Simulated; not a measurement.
Energy difference R1 → P1 + P2, each structure at its B3LYP-D3(BJ)/def2-SVP stationary point, reached from a drawn start (curvature not checked).
R1, C6H18OSi2 (SMILES C[Si](C)(C)O[Si](C)(C)C) (charge 0, multiplicity 1):
```xyz
27

C     -2.1928     1.0147    -2.0314
Si    -1.4982     0.1805    -0.5015
C     -2.3504     0.8203     1.0486
C     -1.6904    -1.6896    -0.6178
O      0.1264     0.5597    -0.4213
Si     1.5595     0.0913     0.2970
C      2.7647     1.5184     0.1243
C      2.2109    -1.4382    -0.5834
C      1.2421    -0.2960     2.1127
H     -3.2721     0.8171    -2.1396
H     -1.6862     0.6514    -2.9402
H     -2.0496     2.1061    -1.9793
H     -3.4348     0.6222     1.0214
H     -1.9410     0.3387     1.9514
H     -2.2067     1.9082     1.1521
H     -2.7507    -1.9794    -0.7042
H     -1.2801    -2.1868     0.2768
H     -1.1582    -2.0858    -1.4979
H      2.3796     2.4198     0.6280
H      3.7435     1.2712     0.5675
H      2.9242     1.7677    -0.9372
H      3.1773    -1.7624    -0.1630
H      2.3582    -1.2374    -1.6571
H      1.5031    -2.2780    -0.4914
H      2.1729    -0.5800     2.6311
H      0.8177     0.5781     2.6330
H      0.5309    -1.1316     2.2215
```
P1: C6H17OSi2 (SMILES [CH2][Si](C)(C)O[Si](C)(C)C), charge 0, multiplicity 2.
P2: H atom, charge 0, multiplicity 2.

P less R. No zero-point or thermal terms; singlets are restricted closed shells; open shells are unrestricted. One arrangement of each flexible species, with no search for the lowest.

Frozen-core correlation throughout. CBS(a, b) extrapolates the correlation energy as X⁻³ and adds the Hartree–Fock energy of set b.

Programs: an electronic-structure code (Gaussian orbitals). Each number belongs to the level named beside it.

Task: What is the computed reaction energy (PBE0/def2-TZVPP)?

Result: 105.2 kcal/mol

Task: Give the reaction energy at the level CCSD(T)/cc-pV(D+d)Z.

Result: 104.4 kcal/mol

Task: Estimate the reaction energy that MP2/CBS(cc-pV(T+d)Z, cc-pV(Q+d)Z) + ΔCCSD(T)/cc-pV(D+d)Z returns for this input.

Result: 109.6 kcal/mol

The program is an electronic-structure code.
